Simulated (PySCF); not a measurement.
Core levels of W(NH)2F2 ([NH]=[W](=[NH])([F])[F], F2H2N2W)

Bonds: W1-N2 1.738 Å, W1-N4 1.739 Å, W1-F6 1.876 Å, W1-F7 1.876 Å. N2 carries H3; N4 carries H5.

Method: core levels at PBE0/pcJ-1 (dyall-v2z on W), gas phase, finite nuclei, structure from PBE0-D3(BJ)/def2-SVP; PySCF integrals, density fitting.

Spinor energies are not binding energies: they lack relaxation and carry the functional's self-interaction error, while the splittings of deep shells compare well with spectra.

**Question.** List the spinor energies −ε of W1 between 25 eV and 9 keV with their spin–orbit splittings (2c X2C, spin–orbit coupling included (SNSO)).

**Answer.** 
| shell | −ε (eV) | splitting (eV) |
| --- | --- | --- |
| 3s | 2784.8 |  |
| 3p1/2 | 2548.8 | 293.51 |
| 3p3/2 | 2255.3 |  |
| 3d3/2 | 1859.3 | 63.56 |
| 3d5/2 | 1795.7 |  |
| 4s | 584.6 |  |
| 4p1/2 | 486.3 | 68.31 |
| 4p3/2 | 418.0 |  |
| 4d3/2 | 256.60 | 12.74 |
| 4d5/2 | 243.86 |  |
| 4f5/2 | 40.55 | 2.27 |
| 4f7/2 | 38.28 |  |
| 5s | 85.07 |  |
| 5p1/2 | 55.34 | 9.86 |
| 5p3/2 | 45.47 |  |

Time and hardware: the PBE0/pcJ-1 W:dyall-v2z NMR shielding run behind this (7 atoms in its input) took 6.1 min (wall time) on one thread of Arm Neoverse V2, with a peak memory of 1.8 GiB. The host was shared with other jobs.
